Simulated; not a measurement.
Task: Species: Fm2+. Configuration: [Rn] 5f10 6d2 (not the ground configuration). Calculated with a radial shooting solver on a logarithmic mesh with Libxc functionals: Dirac Kohn-Sham, PBE, spin-unpolarised, spherical densities, finite nucleus; open shells fill j = l - 1/2 first; Fermi nuclear charge, rms radius 5.89 fm (estimated from 0.836 A^(1/3) + 0.57 fm). Some entries of the table are withheld. Estimate them.

orbital,occ.,eigenvalue (Ry),<1/r> (bohr^-1),r(max) (bohr)
1s1/2,2,-10448.68,143.4,0.006922
2s1/2,2,-2017.593,37.02,0.04254
2p1/2,2,-1954.380,37.10,0.02952
2p3/2,4,-1524.705,25.12,0.03955
3s1/2,2,-523.7952,13.32,0.1207
3p1/2,2,-494.1707,13.26,0.1110
3p3/2,4,-393.0295,10.07,0.1307
3d3/2,4,-346.3173,9.977,(1)
3d5/2,6,-326.8833,9.396,(2)
4s1/2,2,-140.9582,5.717,0.2676
4p1/2,2,-127.1146,5.614,0.2626
4p3/2,4,-99.65665,4.524,0.2998
4d3/2,4,-77.77503,4.352,0.2864
4d5/2,6,-72.89957,4.147,0.2967
4f5/2,6,-44.07058,(3),0.2476
4f7/2,8,-42.71630,(4),0.2520
5s1/2,2,-33.74471,2.596,0.5443
5p1/2,2,-28.00956,2.487,0.5551
5p3/2,4,-20.88687,2.070,0.6289
5d3/2,4,-12.46806,1.854,0.6651
5d5/2,6,-11.40801,1.772,0.6880
6s1/2,2,-5.99230,1.096,(5)
6p1/2,2,(6),0.9807,(7)
6p3/2,4,(8),0.8010,(9)
5f5/2,6,-2.15337,1.287,0.8077
5f7/2,4,-1.99443,1.251,0.8239
6d3/2,2,-1.20518,0.5424,1.896
6d5/2,0,-1.12760,0.5115,2.000

Result: 
(1) 3d3/2 r(max) (bohr): 0.09984
(2) 3d5/2 r(max) (bohr): 0.1049
(3) 4f5/2 <1/r> (bohr^-1): 3.909
(4) 4f7/2 <1/r> (bohr^-1): 3.832
(5) 6s1/2 r(max) (bohr): 1.133
(6) 6p1/2 eigenvalue (Ry): -4.23496
(7) 6p1/2 r(max) (bohr): 1.221
(8) 6p3/2 eigenvalue (Ry): -3.05481
(9) 6p3/2 r(max) (bohr): 1.427

Time and hardware: the run behind this took 0.28 s of wall time on one thread of Arm Neoverse N1. The host was shared with other jobs, which can slow a run.
